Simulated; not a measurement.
## Correcting a cheap level on Al-containing radicals

The atomisation energy (no zero-point term) in kJ/mol of 7 Al-containing radicals: x at PBE0-D4/def2-TZVPP, y at CCSD(T)/CBS estimate. Shapes, held fixed at every level: PBE0-D4/def2-TZVP. Flexible molecules stand in one conformer, not always the lowest. Programs: an electronic-structure code.

| molecule | x (kJ/mol) | y (kJ/mol) |
| --- | --- | --- |
| AlH(CH2)(CH3) | 3013 | 3011 |
| C2H5AlCl (SMILES C[CH2][Al][Cl]) | 3191 | 3167 |
| Al(CH2)(CH3)F | 3314 | 3322 |
| C2H6AlS (SMILES [CH3][Al][S]C) | 3454 | 3431 |
| C2H6AlO (SMILES C[O][Al][CH3]) | 3612 | ? |
| Al(CH2)(CH3)(OH) | 3638 | 3652 |
| C3H6Al (SMILES C=[CH][Al][CH3]) | 3715 | 3684 |

Task: Fit y = c + s·x to the known rows and predict y for C2H6AlO.

Result: 
1. Means of the 6 rows: x = 3387.50, y = 3377.8.
2. Σ(Δx)² = 358694, Σ(Δx·Δy) = 355396, so the slope is 355396/358694 = 0.99081.
3. Intercept: 3377.8 − (0.99081) × 3387.50 = 21.4. The largest residual of the fit is 26.
4. C2H6AlO: 21.4 + 0.99081 × 3612 = 3600 kJ/mol.

CCSD(T)/CBS estimate gives 3610 kJ/mol, so the prediction is off by -10 kJ/mol, within the largest residual. Uncorrected, PBE0-D4/def2-TZVPP misses C2H6AlO by +2 kJ/mol, and the other rows by 17 on average. The line makes this one worse. Left out in turn, the other rows are missed by 24 kJ/mol on average, worse than no correction. Spin contamination: C3H6Al (⟨S²⟩ up to 0.78). Open shells run unrestricted. The CBS estimate extrapolates MP2 from def2-TZVPP and def2-QZVPP and adds CCSD(T) − MP2 in the triple-zeta set, cores frozen.

Time and hardware: 21 timed runs behind this (inputs of 9 to 10 atoms) took 1.9 s to 15 min of wall time each (median 18 s), on 2 to 4 threads of various AMD EPYC, Arm Neoverse and Intel Xeon processors (where recorded), plus one NVIDIA H100 GPU for 2 of the runs. Some hosts and some GPUs were shared, and the program was a development build.
